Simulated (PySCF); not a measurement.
An unknown gives this computed stick spectrum. Method used: TDDFT CAM-B3LYP/def2-SVPD, vertical, gas phase, core orbitals frozen in the response in PySCF 2.14.0, density-fitted response routines. Geometries: PBE0-D3(BJ)/def2-SVP, one conformer each.

| state | λ (nm) | f |
| --- | --- | --- |
| S1 | 145.0 | 0.011 |
| S2 | 138.2 | 0.024 |
| S3 | 136.6 | 0.035 |
| S4 | 135.2 | 0.012 |
| S5 | 133.0 | 0.0036 |
| S6 | 131.5 | 0.0051 |
| S7 | 129.3 | 0.065 |
| S8 | 127.7 | 0.030 |
| S9 | 126.7 | 0.053 |
| S10 | 125.9 | 0.0092 |

Triplets computed (Tamm–Dancoff): 8.37, 8.71, 8.88, 8.97 eV.

**Question.** Which candidate is it? All have the formula C4H8F2O2.
A. `COC(F)(CF)OC`
B. `CC(OCF)OCF`
C. `CO[C@@H](F)COCF`

**Answer.** B. Its S1, at 8.55 eV, is the highest among the candidates; the nearest of the others has S1 at 8.28 eV. S1 is HOMO→LUMO (88%). Löwdin shares by element: HOMO oxygen 61%, carbon 9% or more, hydrogen 6% or more (atoms not listed hold the other 24%); LUMO carbon 33% or more, hydrogen 8% or more, fluorine 7% or more (atoms not listed hold the other 52%). At the same level the other candidates give, for their lowest levels:
- `CO[C@@H](F)COCF`: 150 nm (f 0.025); 148 nm (f 0.010); 138 nm (f 0.007); 137 nm (f 0.010); 136 nm (f 0.029); T1 8.07 eV; HOMO -10.00, LUMO 1.24 eV
- `COC(F)(CF)OC`: 154 nm (f 0.002); 146 nm (f 0.012); 140 nm (f 0.015); 137 nm (f 0.022); 137 nm (f 0.016); T1 7.91 eV; HOMO -9.82, LUMO 1.23 eV

Shape of the structure used: `[CH3:1][CH:2]([O:3][CH2:4][F:5])[O:6][CH2:7][F:8]`: C1–C2–O3–C4 -178°, C2–O3–C4–F5 -61°, C1–C2–O6–C7 -112°, C2–O6–C7–F8 73°.

Without π bonds the low states are Rydberg-like; a valence basis with one diffuse set may place them up to an eV too high.

Time and hardware: 3 timed runs behind this (TDDFT CAM-B3LYP/def2-SVPD; inputs of 16 atoms) took 3.4 to 11 min of wall time each, on one thread of Arm Neoverse N1 or Arm Neoverse V2. The hosts were shared, so the times are rough.
